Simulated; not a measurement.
[Cr(NCSe)4]2- (CrC4Se4N4²⁻), relaxed as a quintet with UKS PBE-D4/def2-SVP, starting from the GFN2-xTB (ALPB water) geometry. Force threshold 0.03 eV/Å.

A multiply charged anion in the gas phase is held together partly by the finite basis. The highest occupied level of the charge -2 quintet lies above zero (up to 1.40 eV). The electron is either unbound and held by the finite basis, or the level is raised by self-interaction error.

Start:

```xyz
13

Cr   -0.0195   -0.0142    0.0193
N     0.9333    0.9872   -1.2749
C     1.5393    1.5803   -2.0784
Se    2.4410    2.4652   -3.2658
N     1.5665   -0.9591    0.4373
C     2.5734   -1.5094    0.6578
Se    4.0657   -2.3282    0.9875
N    -0.9730   -1.0230    1.3021
C    -1.5730   -1.6496    2.0850
Se   -2.4624   -2.5771    3.2485
N    -1.5905    0.9545   -0.3970
C    -2.5419    1.5779   -0.6634
Se   -3.9588    2.4955   -1.0580
```

| step | energy (eV) | largest force component (eV/Å) | SCF passes |
| --- | --- | --- | --- |
| 1 | -299834.2756 | 1.440 | 37 |
| 2 | -299834.7291 | 0.644 | 25 |
| 3 | -299834.8114 | 0.260 | 24 |
| 4 | -299834.8161 | 0.007 | 24 |

Force components are those of the run's own axes.

End:

```xyz
13

Cr   -0.006   -0.004    0.007
N     0.995    1.044   -1.355
C     1.600    1.664   -2.175
Se    2.502    2.590   -3.399
N     1.656   -1.003    0.448
C     2.661   -1.591    0.703
Se    4.162   -2.469    1.086
N    -1.011   -1.066    1.355
C    -1.617   -1.706    2.159
Se   -2.521   -2.661    3.358
N    -1.659    1.013   -0.426
C    -2.645    1.632   -0.687
Se   -4.117    2.556   -1.075
```

By distances, no bond broke or formed. The bond that changes most is Cr1–N8, from 1.89 to 1.99 Å (atoms count from 1).

No frequencies were taken in this run, so the end may be a saddle point.

It took 13 s on 2 threads of AMD EPYC 7R13 on a shared host and a share (18 GiB) of an NVIDIA H100 80GB HBM3, peak host memory 0.97 GiB.
